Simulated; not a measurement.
Ionisation ladder of berkelium, from Bk46+ to Bk67+. Each ion is in the ground configuration listed by NIST, and IE = E(next ion) - E(this ion). All-electron calculation, scalar-relativistic Kohn-Sham, SCAN, spin-polarised, spherical densities, finite nucleus; open shells are filled with parallel spins first (spin-orbit coupling, left out, can overturn this in heavy ions); meta-GGA in the generalised Kohn-Sham scheme; Fermi nuclear charge, rms radius 5.82 fm (estimated from 0.836 A^(1/3) + 0.57 fm). Program: a radial shooting solver on a logarithmic mesh with Libxc functionals.

| species | configuration | E (hartree) | IE, Delta-SCF (eV) | -e(HOMO) (eV) | HOMO | <r> HOMO (bohr) | IE, NIST (eV) | kind | error (eV) |
|---|---|---|---|---|---|---|---|---|---|
| Bk46+ | [Kr] 4d10 4f5 | -30717.4210 | 2357.3 | 2319.2 | 4f up | 0.282 | 2320 | theory | +37.3 |
| Bk47+ | [Kr] 4d10 4f4 | -30630.7907 | 2436.1 | 2397.5 | 4f up | 0.280 | 2410 | theory | +26.1 |
| Bk48+ | [Kr] 4d10 4f3 | -30541.2673 | 2515.5 | 2476.7 | 4f up | 0.278 | 2490 | theory | +25.5 |
| Bk49+ | [Kr] 4d10 4f2 | -30448.8230 | 2595.8 | 2556.6 | 4f up | 0.275 | 2580 | theory | +15.8 |
| Bk50+ | [Kr] 4d10 4f1 | -30353.4308 | 2676.7 | 2637.2 | 4f up | 0.273 | 2670 | theory | +6.7 |
| Bk51+ | [Kr] 4d10 | -30255.0651 | 3115.9 | 3081.0 | 4d | 0.295 | 3080 | theory | +35.9 |
| Bk52+ | [Kr] 4d9 | -30140.5585 | 3191.1 | 3156.2 | 4d down | 0.293 | 3154 | theory | +37.1 |
| Bk53+ | [Kr] 4d8 | -30023.2860 | 3266.6 | 3231.6 | 4d down | 0.292 | 3232 | theory | +34.6 |
| Bk54+ | [Kr] 4d7 | -29903.2392 | 3342.2 | 3307.1 | 4d down | 0.290 | 3315 | theory | +27.2 |
| Bk55+ | [Kr] 4d6 | -29780.4147 | 3417.9 | 3382.8 | 4d down | 0.289 | 3393 | theory | +24.9 |
| Bk56+ | [Kr] 4d5 | -29654.8093 | 3520.8 | 3484.4 | 4d up | 0.287 | 3469 | theory | +51.8 |
| Bk57+ | [Kr] 4d4 | -29525.4233 | 3599.2 | 3562.7 | 4d up | 0.285 | 3630 | theory | -30.8 |
| Bk58+ | [Kr] 4d3 | -29393.1556 | 3677.8 | 3641.2 | 4d up | 0.284 | 3709 | theory | -31.2 |
| Bk59+ | [Kr] 4d2 | -29257.9984 | 3756.6 | 3719.9 | 4d up | 0.283 | 3797 | theory | -40.4 |
| Bk60+ | [Kr] 4d1 | -29119.9473 | 3835.4 | 3798.7 | 4d up | 0.281 | 3877 | theory | -41.6 |
| Bk61+ | [Kr] | -28978.9993 | 4315.3 | 4280.5 | 4p | 0.283 | 4202 | theory | +113.3 |
| Bk62+ | [Ar] 3d10 4s2 4p5 | -28820.4168 | 4391.8 | 4357.5 | 4p down | 0.282 | 4281 | theory | +110.8 |
| Bk63+ | [Ar] 3d10 4s2 4p4 | -28659.0220 | 4466.5 | 4433.2 | 4p down | 0.281 | 4365 | theory | +101.5 |
| Bk64+ | [Ar] 3d10 4s2 4p3 | -28494.8811 | 4571.9 | 4536.3 | 4p up | 0.279 | 4445 | theory | +126.9 |
| Bk65+ | [Ar] 3d10 4s2 4p2 | -28326.8664 | 4649.8 | 4614.6 | 4p up | 0.278 | 4940 | theory | -290.2 |
| Bk66+ | [Ar] 3d10 4s2 4p1 | -28155.9887 | 4725.8 | 4691.7 | 4p up | 0.277 | 5040 | theory | -314.2 |
| Bk67+ | [Ar] 3d10 4s2 | -27982.3180 | 5291.2 | 5260.5 | 4s | 0.264 | 5270 | theory | +21.2 |

Reference values: NIST Atomic Spectra Database (exp. = measured, semi-emp. = semi-empirical, theory = theoretical value adopted there). The ionisation energy per charge of the ion left behind rises most, in proportion, at Bk51+ ([Kr] 4d10), from 52.484 to 59.921 eV. Open shells are spherical and high-spin; term and fine-structure splittings are not resolved. Spin-orbit splitting is averaged out at the scalar-relativistic level.

Time and hardware: 23 timed runs behind this took 0.18 to 1.1 s of wall time each (median 0.19 s), on one thread (processor not recorded).
